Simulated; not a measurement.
Values are calculated unless marked as measured or tabulated.
Ionisation ladder of dubnium, from Db I to Db XIV. Each ion is in the ground configuration listed by NIST, and IE = E(next ion) - E(this ion). Level of theory: Dirac Kohn-Sham, PBE, spin-unpolarised, spherical densities, point nucleus; open shells are shared between the two j in proportion to 2j + 1 (a radial shooting solver on a logarithmic mesh with Libxc functionals).

species      configuration  IE, Delta-SCF (eV)  -e(HOMO) (eV)   HOMO  IE, NIST (eV)    kind  error (eV)
Db I     [Rn] 5f14 6d3 7s2               6.653          2.520  6d5/2            6.8  theory      -0.147
Db II    [Rn] 5f14 6d2 7s2              17.016         10.101  6d5/2             14  theory      +3.016
Db III   [Rn] 5f14 6d2 7s1              24.558         18.030  6d5/2             23  theory      +1.458
Db IV        [Rn] 5f14 6d2              32.572         26.628  6d5/2             33  theory      -0.428
Db V         [Rn] 5f14 6d1              43.681         37.246  6d5/2             43  theory      +0.681
Db VI            [Rn] 5f14              86.213         74.618  5f7/2             86  theory      +0.213
Db VII           [Rn] 5f13              107.22         95.036  5f7/2             99  theory        +8.3
Db VIII          [Rn] 5f12              129.21         116.49  5f7/2            126  theory        +3.2
Db IX            [Rn] 5f11              152.12         136.03  6p3/2            145  theory        +7.0
Db X             [Rn] 5f10              175.88         154.85  6p3/2            172  theory        +3.9
Db XI             [Rn] 5f9              200.44         174.26  6p3/2            196  theory        +4.4
Db XII            [Rn] 5f8              225.76         194.23  6p3/2            221  theory        +4.9
Db XIII           [Rn] 5f7              251.81         214.74  6p3/2            254  theory        -2.2
Db XIV            [Rn] 5f6              278.55         235.76  6p3/2            274  theory        +4.6

Reference values: NIST Atomic Spectra Database (exp. = measured, semi-emp. = semi-empirical, theory = theoretical value adopted there). Errors are taken from the NIST values before rounding. The ionisation energy per charge of the ion left behind rises most, in proportion, at Db VI ([Rn] 5f14), from 8.736 to 14.369 eV. Spin polarisation and multiplet splitting are left out, so open shells lie too high by an amount that depends on their filling. Sharing an open shell by 2j + 1 raises it above the true ground level by a part of the spin-orbit splitting, which enters the differences from NIST.

Beside tabulated values, note that spin-unpolarised runs miss the spin-polarisation part of the exchange energy of open shells.

Run times: 15 timed runs behind this took 0.23 to 3.8 s of wall time each (median 0.24 s), on one thread (processor not recorded).
